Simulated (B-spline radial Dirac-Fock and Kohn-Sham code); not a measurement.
## Rf: M4-N67N67 lines in intermediate coupling

System: atomic rutherfordium in the configuration [Rn] 5f14 6d2 7s2 (predicted ground configuration).

These are calculated numbers from a radial atomic solver; the model is Dirac-Fock energy differences between relaxed states, corrected for Breit and QED terms. The two-hole levels come from diagonalising the Coulomb interaction among the jj configurations; intensities are independent-particle Coulomb rates. Kinetic energies are from the vacuum level. Electron correlation is not included. Open outer shells are spectators and are not coupled to the holes.

```csv
kinetic energy (eV),J,leading jj holes (weight),leading LS term (weight),intensity (%)
3834.2,0,N6N6 (0.97),¹S0 (0.60),0.8
3848.7,2,N6N6 (0.97),¹D2 (0.45),4.5
3854.7,4,N6N6 (1.00),³H4 (0.69),20.6
3865.8,1,N6N7 (1.00),³P1 (1.00),0.5
3867.9,6,N6N7 (0.98),¹I6 (0.93),50.9
3869.7,2,N6N7 (0.96),³P2 (0.57),0.8
3875.9,3,N6N7 (1.00),³F3 (1.00),2.6
3876.3,4,N6N7 (1.00),¹G4 (0.37),7.4
3878.6,5,N6N7 (1.00),³H5 (1.00),11.1
3881.0,0,N7N7 (0.97),³P0 (0.60),0.0
3892.0,2,N7N7 (0.98),¹D2 (0.53),0.4
3898.7,4,N7N7 (1.00),³F4 (0.60),0.2
3900.4,6,N7N7 (0.98),³H6 (0.93),0.1
```

The strongest line, by its leading LS label ¹I6, lies at 3867.9 eV. The mean weight of the leading component is 0.99 in jj and 0.71 in LS coupling, so jj labels describe these levels better.
